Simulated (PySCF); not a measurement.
PySCF was given this input:
```python
from pyscf import gto, scf

mol = gto.Mole()
mol.atom = '''
    C     1.90256653    0.13273951    0.22931323
    C     0.49582885    0.33006446   -0.30342228
    O    -0.31372959    1.12733899    0.57664253
    C    -0.28997026   -0.99773531   -0.37170092
    O    -1.68739764   -0.60981735   -0.24032343
    H     2.44780409    1.07243547    0.22405553
    H     1.87290621   -0.24272709    1.24880984
    H     2.43889837   -0.57506465   -0.39490858
    H     0.52050449    0.79741032   -1.29492390
    H    -0.08468147    2.06137258    0.51216333
    H    -0.15407281   -1.50754515   -1.32500202
    H     0.00636017   -1.65370747    0.44833871
    H    -1.50165895    0.33613819    0.23410841
    H    -2.18759284   -1.21889740    0.33166565
'''
mol.basis = 'def2-svpd'
mol.charge = 1
mol.verbose = 4
mol.build()

mf = scf.RHF(mol)
mf = mf.density_fit(auxbasis='def2-universal-jkfit')
mf.kernel()
```

Q: What does this run give for the HOMO energy, total energy, Mulliken (on the basis functions themselves) charges in atom order, nuclear repulsion energy, number of basis functions, HOMO-LUMO gap?

A: 
```yaml
HOMO energy: -17.97 eV
total_energy: -536.221153 Ry
Mulliken (on the basis functions themselves) charges in atom order: C1 0.39, C2 -0.26, O3 -0.71, C4 0.71, O5 -0.68, H6 0.11, H7 0.07, H8 0.14, H9 -0.05, H10 0.18, H11 0.07, H12 0.08, H13 0.62, H14 0.33
nuclear_repulsion_energy: 207.9636 Eh
number_of_basis_functions: 178
HOMO-LUMO gap: 15.72 eV
```
